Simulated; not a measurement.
Relaxation path of [H9Si4]+ (intended: bonds 9 H–Si, 3 Si–Si) (reference geometry (rough xTB geometry)). Level of theory: PBE/def2-TZVP, restricted as run.

```xyz
13

Si     2.4922     1.5494    -0.2017
Si     1.2320    -0.4575    -0.1980
Si    -0.7871    -1.3850     0.6368
Si    -2.6791    -0.1879    -0.1018
H      3.8447     1.3458    -0.7319
H      2.5335     2.0333     1.1805
H      1.7204     2.4588    -1.0569
H      1.9200    -1.4018    -1.0952
H     -0.6872    -2.8072     0.2591
H     -0.5317    -1.3517     2.0891
H     -3.8065    -0.4235     0.7884
H     -2.2821     1.2238    -0.0939
H     -2.9690    -0.5964    -1.4744
```
Charge +1, spin multiplicity 1.

Energy above the end point at the optimiser's evaluations (trial steps that it rejected included):

```csv
evaluation,kcal/mol
1,18.81
3,14.68
4,13.98
6,12.95
7,12.72
9,12.41
10,12.25
12,11.92
14,11.00
15,10.05
17,6.78
18,3.77
20,1.43
22,0.29
23,0.07
25,0.02
26,0.01
28,0.00
29,0.00
31,0.00
```

Distances along the way (Å):

| evaluation | Si2–Si4 | Si3–H11 |
|---|---|---|
| 1 | 3.92 | 3.17 |
| 7 | 3.60 | 3.08 |
| 13 | 2.81 | 2.85 |
| 19 | 2.33 | 1.58 |
| 25 | 2.34 | 1.69 |
| 31 | 2.34 | 1.69 |

Outcome: it rearranges (formed Si2–Si4, Si3–H11); minimum (Cs). Another start of this set ends 0.19 kcal/mol lower at this level (bonds 10 H–Si, 3 Si–Si; C1).
